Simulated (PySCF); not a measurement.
Molecule: SMILES [GeH2]([C]#C)[SiH3], C2H6GeSi.

Numbering as in the mapped SMILES `[CH:1]#[C:2][GeH2:3][SiH3:4]` (H(Xn): hydrogen on atom n).

Geometry PBE0-D3(BJ)/def2-SVP throughout; GIAO in PySCF 2.14, gas phase, one conformer, non-relativistic; equivalent atoms averaged; functional PBE0.

For orientation, cc-pVTZ gives these shifts δ (against TMS, GeMe4 at the same level): C1 102.4, C2 81.9, Ge3 -265.4, Si4 -97.5, H(C1) 2.07, H(Ge3) 4.36, H(Si4) 3.72 ppm.

A run gave: C1 97.2, C2 77.4, Ge3 -245.6, Si4 -81.5, H(C1) 2.14, H(Ge3) 4.35, H(Si4) 3.64 ppm (shifts δ (against TMS, GeMe4 at the same level)).

Which basis set was used in that run?
A. 6-31G
B. cc-pVDZ
C. def2-TZVP
D. pcSseg-2

Answers

B. Ge3 tells them apart best: cc-pVDZ gives -245.6, def2-TZVP gives -270.7, 6-31G gives -205.5, pcSseg-2 gives -277.9 ppm.

Timing: 5 timed runs behind this (inputs of 10 atoms) took 11 to 55 s of wall time each (median 33 s), on one thread of Arm Neoverse N1. The hosts were shared, so the times are rough.
